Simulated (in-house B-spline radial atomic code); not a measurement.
Hs⁶⁹⁺: [Kr] (4d3/2)3

Level of theory: Dirac-Hartree-Fock, average of the jj configuration, Fermi nucleus of rms radius 5.96664 fm; calculated with an all-electron radial atomic-structure program (B-spline basis).

Screening seen three ways: the hydrogenic charge with the same mean radius, Z_r = [3n² - l(l+1)]/(2<r>), the one with the same energy, Z_e = n√(-2ε), and Slater's rules. Values are occupation-weighted means over j. An effective charge above Z reflects the relativistic contraction of the inner shells.

| shell | electrons | ε (eV) | <r> (bohr) | Z_r | Z_e | Slater |
| --- | --- | --- | --- | --- | --- | --- |
| 1s | 2 | -178880 | 0.01052 | 142.61 | 114.66 | 107.70 |
| 2s | 2 | -39421 | 0.04314 | 139.07 | 107.65 | 103.85 |
| 2p | 6 | -32484 | 0.04229 | 118.22 | 97.72 | 103.85 |
| 3s | 2 | -13607 | 0.1125 | 120.00 | 94.87 | 96.75 |
| 3p | 6 | -11669 | 0.1185 | 105.50 | 87.86 | 96.75 |
| 3d | 10 | -9998.9 | 0.1109 | 94.72 | 81.33 | 86.85 |
| 4s | 2 | -6401.6 | 0.2279 | 105.30 | 86.76 | 80.25 |
| 4p | 6 | -5677.6 | 0.2431 | 94.60 | 81.71 | 80.25 |
| 4d | 3 | -5124.8 | 0.2401 | 87.45 | 77.63 | 71.30 |

The least bound orbital is 4d3/2 at -5125 eV, while the most diffuse is 4p3/2 (<r> = 0.2534 bohr against 0.2401 bohr): energy order and size order differ.

For the 1s electron the small component carries 18.8 % of the norm, the zero-frequency Breit interaction raises the level by 915 eV, self-energy by 702.7 eV, and vacuum polarisation lowers it by 229.6 eV.

Timing: the run behind this took 0.5 s on one thread (processor not recorded).
